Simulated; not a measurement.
Consider the ligand exchange at the Si–C bond: `N[Si@@H]1[SiH2][C@H]1[SiH3]` + `NC(O)=S` → `OC(=S)N[SiH3]` + `N[SiH]1C[SiH2]1`.

Isolated molecules relaxed with PBE0-D4/def2-TZVP; ΔE leaves out vibrations. CBS: MP2 limit from def2 TZ/QZ plus the TZ coupled-cluster correction, frozen cores. DFT in def2-TZVPP. B3LYP here is the variant with VWN-RPA as its local correlation; programs differ in this. One conformer a species, not always the lowest.

```json
{"level": "r2SCAN-D4", "ΔE (kcal/mol)": "-5.9", "difference from CCSD(T)/CBS": "0.4"}
{"level": "PBE0-D4", "ΔE (kcal/mol)": "-5.1", "difference from CCSD(T)/CBS": "1.2"}
{"level": "B3LYP-D4", "ΔE (kcal/mol)": "-6.6", "difference from CCSD(T)/CBS": "-0.3"}
{"level": "r2SCAN", "ΔE (kcal/mol)": "-6.0", "difference from CCSD(T)/CBS": "0.3"}
{"level": "B3LYP", "ΔE (kcal/mol)": "-7.1", "difference from CCSD(T)/CBS": "-0.8"}
{"level": "HF/def2-TZVPP", "ΔE (kcal/mol)": "-7.3", "difference from CCSD(T)/CBS": "-1.0"}
{"level": "HF/def2-QZVPP", "ΔE (kcal/mol)": "-7.4", "difference from CCSD(T)/CBS": "-1.1"}
{"level": "SCS-MP2/def2-QZVPP", "ΔE (kcal/mol)": "-6.8", "difference from CCSD(T)/CBS": "-0.5"}
{"level": "HF/CBS(def2)", "ΔE (kcal/mol)": "-7.4", "difference from CCSD(T)/CBS": "-1.1"}
{"level": "MP2/CBS(def2)", "ΔE (kcal/mol)": "-6.1", "difference from CCSD(T)/CBS": "0.2"}
{"level": "CCSD(T)/CBS", "ΔE (kcal/mol)": "-6.3", "difference from CCSD(T)/CBS": "0"}
```

Largest T1 diagnostic among the species: 0.016.

CCSD(T)/CBS has its own doubt, a few kJ/mol and more with outer-core shells, so smaller differences from it don't rank the levels.

Wall times of runs on species here (7 to 14 atoms): PBE0-D4/def2-TZVPP single point (4 runs), 2.6 to 4.1 s each; r2SCAN-D4/def2-TZVPP single point (4 runs), 4.1 to 6.5 s each; PBE0-D4/def2-TZVP relaxation (4 runs), 23 to 38 s each; CCSD(T)/def2-TZVPP single point (4 runs), 47 s to 12 min each. They ran on 2 to 4 threads of various Arm Neoverse and Intel Xeon processors. The hosts were shared, so the times are rough. The program was a development build.
